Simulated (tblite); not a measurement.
Species: C₂H₁₁FOSi₄.
Numbering: `[CH3:1][SiH2:2][Si@H:3]([SiH2:4][F:5])[SiH2:6][CH:7]=[O:8]` (hydrogens: H9, H10, H11 on C1; H12, H13 on Si2; H14 on Si3; H15, H16 on Si4; H17, H18 on Si6; H19 on C7)

Computed with GFN2-xTB (tblite), gas phase: L-BFGS steps from a force-field or distance-geometry start until the largest atomic force falls under 0.01 eV/Å.

At the end of the run (lengths in Å): Si3–Si4 2.336, Si6–C7 1.922, Si2–Si3 2.342, C1–Si2 1.898, Si4–H16 1.455, Si4–H15 1.456, Si3–Si6 2.320, Si3–Si6–C7 101.5°, Si3–Si4–F5 101.9°, Si2–Si3–Si6 113.6°, Si2–Si3–Si4 114.8°, C1–Si2–Si3–Si4 -50°, Si2–Si3–Si4–F5 57°, Si2–Si3–Si6–C7 122°, H17–Si6–Si3–Si2 -125°, H14–Si3–Si6–C7 -122°.

Question: These geometries were met on the way; a selection of coordinates is given. Order them by energy above the end point, lowest first.
A. Si3–Si4 2.298, Si6–C7 1.919, Si2–Si3 2.301, C1–Si2 1.894, Si4–H16 1.448, Si4–H15 1.448, Si3–Si6 2.292, Si3–Si6–C7 107.8°, Si3–Si4–F5 107.1°, Si2–Si3–Si6 106.5°, Si2–Si3–Si4 107.9°, C1–Si2–Si3–Si4 -65°, Si2–Si3–Si4–F5 79°, Si2–Si3–Si6–C7 58°, H17–Si6–Si3–Si2 177°, H14–Si3–Si6–C7 179°
B. Si3–Si4 2.324, Si6–C7 1.909, Si2–Si3 2.337, C1–Si2 1.899, Si4–H16 1.458, Si4–H15 1.452, Si3–Si6 2.330, Si3–Si6–C7 101.0°, Si3–Si4–F5 107.9°, Si2–Si3–Si6 109.5°, Si2–Si3–Si4 111.9°, C1–Si2–Si3–Si4 -61°, Si2–Si3–Si4–F5 76°, Si2–Si3–Si6–C7 63°, H17–Si6–Si3–Si2 174°, H14–Si3–Si6–C7 -178°
C. Si3–Si4 2.257, Si6–C7 1.856, Si2–Si3 2.280, C1–Si2 1.854, Si4–H16 1.490, Si4–H15 1.490, Si3–Si6 2.289, Si3–Si6–C7 109.8°, Si3–Si4–F5 109.3°, Si2–Si3–Si6 106.6°, Si2–Si3–Si4 107.9°, C1–Si2–Si3–Si4 -63°, Si2–Si3–Si4–F5 78°, Si2–Si3–Si6–C7 57°, H17–Si6–Si3–Si2 180°, H14–Si3–Si6–C7 178°
D. Si3–Si4 2.328, Si6–C7 1.914, Si2–Si3 2.345, C1–Si2 1.900, Si4–H16 1.461, Si4–H15 1.455, Si3–Si6 2.326, Si3–Si6–C7 97.4°, Si3–Si4–F5 106.0°, Si2–Si3–Si6 113.1°, Si2–Si3–Si4 113.1°, C1–Si2–Si3–Si4 -60°, Si2–Si3–Si4–F5 82°, Si2–Si3–Si6–C7 73°, H17–Si6–Si3–Si2 -176°, H14–Si3–Si6–C7 -170°
E. Si3–Si4 2.308, Si6–C7 1.928, Si2–Si3 2.327, C1–Si2 1.902, Si4–H16 1.467, Si4–H15 1.461, Si3–Si6 2.328, Si3–Si6–C7 105.3°, Si3–Si4–F5 107.2°, Si2–Si3–Si6 107.0°, Si2–Si3–Si4 110.8°, C1–Si2–Si3–Si4 -64°, Si2–Si3–Si4–F5 79°, Si2–Si3–Si6–C7 60°, H17–Si6–Si3–Si2 174°, H14–Si3–Si6–C7 180°

Answer: D (0.064 eV), B (0.104 eV), E (0.170 eV), A (0.304 eV), C (0.508 eV).

| step | E above end (eV) | rms distance from the end, all atoms (Å) | largest force (eV/Å) | rms shift of all bonds from the end (Å) |
| --- | --- | --- | --- | --- |
| 73 | 0.064 | 0.722 | 0.030 | 0.005 |
| 18 | 0.104 | 0.841 | 0.142 | 0.006 |
| 8 | 0.170 | 0.856 | 0.332 | 0.011 |
| 3 | 0.304 | 0.867 | 0.409 | 0.017 |
| 0 | 0.508 | 0.868 | 2.035 | 0.036 |

Rows stand in the order of the answer.

The GFN2-xTB geometry optimisation behind this (19 atoms in its input) took 2.1 s (wall time) on one thread of Arm Neoverse V2, with a peak memory of 0.18 GiB. The host was shared, so the time is rough.
